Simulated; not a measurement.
Input:

Input:
```yaml
crystal:
  periodic: [false, false, false]
  atoms:
    - {symbol: C, position_ang: [2.53473254, 0.00161516, -0.24777966]}
    - {symbol: C, position_ang: [1.20361177, 0.73198683, -0.37363065]}
    - {symbol: C, position_ang: [0.01149827, -0.22597742, -0.06440536]}
    - {symbol: C, position_ang: [-1.31525223, 0.57145524, -0.26006987]}
    - {symbol: C, position_ang: [-2.52643592, -0.32094191, -0.01960131]}
    - {symbol: O, position_ang: [0.10226073, -0.80545094, 1.12962024]}
    - {symbol: H, position_ang: [2.63871165, -0.75209721, -1.03685475]}
    - {symbol: H, position_ang: [2.54015230, -0.51894187, 0.71221627]}
    - {symbol: H, position_ang: [3.39920051, 0.67314703, -0.30795484]}
    - {symbol: H, position_ang: [1.09929989, 1.17879612, -1.37465440]}
    - {symbol: H, position_ang: [1.16403395, 1.54680956, 0.36157663]}
    - {symbol: H, position_ang: [0.01869773, -0.96055603, -0.94312967]}
    - {symbol: H, position_ang: [-1.31349412, 1.38891239, 0.47327381]}
    - {symbol: H, position_ang: [-1.35852477, 1.02215468, -1.26384553]}
    - {symbol: H, position_ang: [-2.37980312, -0.83249918, 0.93402816]}
    - {symbol: H, position_ang: [-3.47090137, 0.23530349, 0.00177769]}
    - {symbol: H, position_ang: [-2.60438504, -1.08624888, -0.80047433]}
basis:
  gaussian:
    orbitals: def2-TZVPD
hamiltonian:
  xc: {name: revPBE}
total_charge: -1
output: {forces: true}
```

**Question.** What final total energy does it print?

**Answer.** -272.39541 Eh (revPBE/def2-TZVPD). The basis has 324 functions.

It need not be the lowest isomer of its formula. Whether it binds its extra electron was not tested at this geometry.
